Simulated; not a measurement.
`[CH3][Sb]([CH3])[OH]`, relaxed with RKS PBE-D4/def2-SVP from a rough embedded geometry. The force threshold is 0.03 eV/Å; the program also tests the step.

Charge 0, multiplicity 1. Sb: def2 effective core potential.

Start:

```xyz
11

C     0.528    1.202    0.756
Sb   -0.988   -0.264    0.696
C    -0.728   -0.488   -1.418
O     0.260   -1.725    1.031
H     0.203    2.172    0.357
H     1.474    0.888    0.236
H     0.835    1.414    1.836
H    -1.333   -1.346   -1.800
H    -1.125    0.433   -1.994
H     0.336   -0.598   -1.714
H     0.538   -1.688    2.015
```

**Question.** By how much does the energy fall, and how many steps does the optimiser take? (Estimate.)

**Answer.** Computed: 33.34 kJ/mol, in 7 steps.

**Question.** Which bonds change most? (An estimate is asked.)

**Answer.** Computed: Sb2–O4 from 1.951 to 2.035 Å; C1–Sb2 from 2.110 to 2.185 Å; C3–H9 from 1.156 to 1.108 Å; O4–H11 from 1.023 to 0.976 Å.

**Question.** Give the relaxed structure. (Estimate.)

**Answer.** The calculation gave: 
```xyz
11

C     0.573    1.373    0.770
Sb   -0.867   -0.270    0.761
C    -0.763   -0.492   -1.409
O     0.559   -1.685    1.089
H     0.206    2.208    0.140
H     1.524    0.981    0.359
H     0.739    1.737    1.802
H    -1.435   -1.304   -1.749
H    -1.054    0.456   -1.904
H     0.283   -0.745   -1.668
H     0.235   -2.259    1.810
```
